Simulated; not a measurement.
Reactions of CH9NSi2 (`N[SiH2]C[SiH3]`).

Isolated molecules relaxed with PBE0-D4/def2-TZVP; ΔE leaves out vibrations. CCSD(T)/CBS adds triple-zeta CCSD(T) − MP2 to the extrapolated MP2 energy (def2 sets, frozen cores). This one scheme is used for every species. Functionals use def2-TZVPP. Triplets are unrestricted, without spin–orbit coupling. For Br, Ga outer-core shells are correlated without core-valence functions, which leaves a few kJ/mol of doubt a bond. Scalar relativity is left out up to krypton. Each species was taken in one conformer, which may not be the lowest.

```json
{"reaction": "`N[SiH2]C[SiH3]` + `B[SiH2]OC[SiH3]` → `B[SiH2]C[SiH3]` + `N[SiH2]OC[SiH3]`", "PBE0-D4 (kJ/mol)": "-19", "PBE-D4 (kJ/mol)": "-19", "B2PLYP (kJ/mol)": "-19", "CCSD(T)/CBS(def2) (kJ/mol)": "-19"}
{"reaction": "`N[SiH2]C[SiH3]` → `C[SiH3]` + `N[SiH]`", "PBE0-D4 (kJ/mol)": "167", "PBE-D4 (kJ/mol)": "152", "B2PLYP (kJ/mol)": "149", "CCSD(T)/CBS(def2) (kJ/mol)": "162"}
{"reaction": "`N[SiH2]C[SiH3]` + `C#C` → `C#C[SiH2]C[SiH3]` + NH₃", "PBE0-D4 (kJ/mol)": "4", "PBE-D4 (kJ/mol)": "1", "B2PLYP (kJ/mol)": "7", "CCSD(T)/CBS(def2) (kJ/mol)": "6"}
{"reaction": "`N[SiH2]C[SiH3]` + HCl → `[SiH3]C[SiH2]Cl` + NH₃", "PBE0-D4 (kJ/mol)": "-57", "PBE-D4 (kJ/mol)": "-57", "B2PLYP (kJ/mol)": "-54", "CCSD(T)/CBS(def2) (kJ/mol)": "-55"}
{"reaction": "`N[SiH2]C[SiH3]` → `NC([SiH3])[SiH3]`", "PBE0-D4 (kJ/mol)": "149", "PBE-D4 (kJ/mol)": "141", "B2PLYP (kJ/mol)": "156", "CCSD(T)/CBS(def2) (kJ/mol)": "156"}
{"reaction": "`N[SiH2]C[SiH3]` + `CB1CN1` → `CB1CN1[SiH3]` + `C[SiH2]N`", "PBE0-D4 (kJ/mol)": "-62", "PBE-D4 (kJ/mol)": "-60", "B2PLYP (kJ/mol)": "-73", "CCSD(T)/CBS(def2) (kJ/mol)": "-69"}
{"reaction": "`N[SiH2]C[SiH3]` → `[CH2]` (triplet) + `N[SiH2][SiH3]`", "PBE0-D4 (kJ/mol)": "477", "PBE-D4 (kJ/mol)": "481", "B2PLYP (kJ/mol)": "477", "CCSD(T)/CBS(def2) (kJ/mol)": "488"}
{"reaction": "`N[SiH2]C[SiH3]` + `[SiH3]S` → `N[SiH2]CS[SiH3]` + SiH₄", "PBE0-D4 (kJ/mol)": "56", "PBE-D4 (kJ/mol)": "53", "B2PLYP (kJ/mol)": "57", "CCSD(T)/CBS(def2) (kJ/mol)": "56"}
{"reaction": "`N[SiH2]C[SiH3]` + `N[SiH](S)Cl` → `N[SiH2]S[SiH](N)Cl` + `C[SiH3]`", "PBE0-D4 (kJ/mol)": "-77", "PBE-D4 (kJ/mol)": "-77", "B2PLYP (kJ/mol)": "-70", "CCSD(T)/CBS(def2) (kJ/mol)": "-72"}
{"reaction": "`N[SiH2]C[SiH3]` + `[OH][Ga]([Br])[Br]` → `[SiH3][O][Ga]([Br])[Br]` + `C[SiH2]N`", "PBE0-D4 (kJ/mol)": "-84", "PBE-D4 (kJ/mol)": "-78", "B2PLYP (kJ/mol)": "-99", "CCSD(T)/CBS(def2) (kJ/mol)": "-94"}
```

Largest T1 diagnostic: 0.015, for `N[SiH]`.

Wall-clock times of runs on species here (2 to 14 atoms): PBE-D4/def2-TZVPP single point (24 runs), 0.25 to 6 s each on 2 to 4 threads, plus one NVIDIA H100 GPU for 2 of the runs; PBE0-D4/def2-TZVPP single point (24 runs), 0.2 to 12 s each on 2 to 4 threads, plus one NVIDIA H100 GPU for 2 of the runs; CCSD(T)/def2-TZVPP single point (24 runs), 0.25 s to 14 min each on 2 to 4 threads, plus one NVIDIA H100 GPU for 4 of the runs; PBE0-D4/def2-TZVP vibrational analysis (16 runs), 1.5 s to 3.5 min each on 2 to 4 threads, plus one NVIDIA H100 GPU for one of the runs. They ran on various AMD EPYC, Arm Neoverse and Intel Xeon processors (where recorded). Some hosts and some GPUs were shared with other jobs. The program was a development build.
